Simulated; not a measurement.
Polarisabilities and homonuclear dispersion coefficients (atomic units). Level of theory: scalar-relativistic Kohn-Sham, LDA (Slater exchange, Perdew-Wang correlation), spin-polarised, spherical densities, finite nucleus; open shells are filled with parallel spins first (spin-orbit coupling, left out, can overturn this in heavy ions); Fermi nuclear charge, rms radius of each element as measured or else 0.836 A^(1/3) + 0.57 fm (a radial shooting solver on a logarithmic mesh with Libxc functionals). Response by self-consistent Sternheimer equations with the Hartree and adiabatic LDA kernel, the relativistic mass of each level held fixed and spin-orbit coupling left out. For heavy and open-shell atoms this level of theory can miss by tens of per cent. "Uncoupled" leaves out the induced potential. Quadrupole and octupole values are given only where no p, d or f shell is open.

species      configuration  alpha1 (bohr^3)  alpha1, uncoupled  alpha2 (bohr^5)  alpha3 (bohr^7)      C6     C8  recommended alpha1
Mg2+                  [Ne]           0.5135             0.5822           0.6063            1.284  0.6234  3.754                   -
Bh+      [Rn] 5f14 6d4 7s2            31.20              60.62                -                -   337.1      -                   -
B+                [He] 2s2            10.77              20.26            29.89            184.9   29.14  549.0                   -
Po                [Hg] 6p4            48.35              75.91                -                -       -      -            44 +/- 4
Cd2+             [Kr] 4d10            5.674              8.680            22.87            106.9   29.04  455.0                   -
Sr2+                  [Kr]            5.933              9.381            18.03            115.3   29.52  501.7                   -
Nd            [Xe] 4f4 6s2            188.8              417.5                -                -    3125      -          208 +/- 20
Db       [Rn] 5f14 6d3 7s2            75.78              155.6                -                -   969.8      -            42 +/- 4

Recommended values: Schwerdtfeger and Nagle, table of static dipole polarisabilities (2023 update), measured or computed.

Cost: 8 timed runs behind this took 0.21 to 2.8 s of wall time each (median 1.8 s), on one thread (processor not recorded).
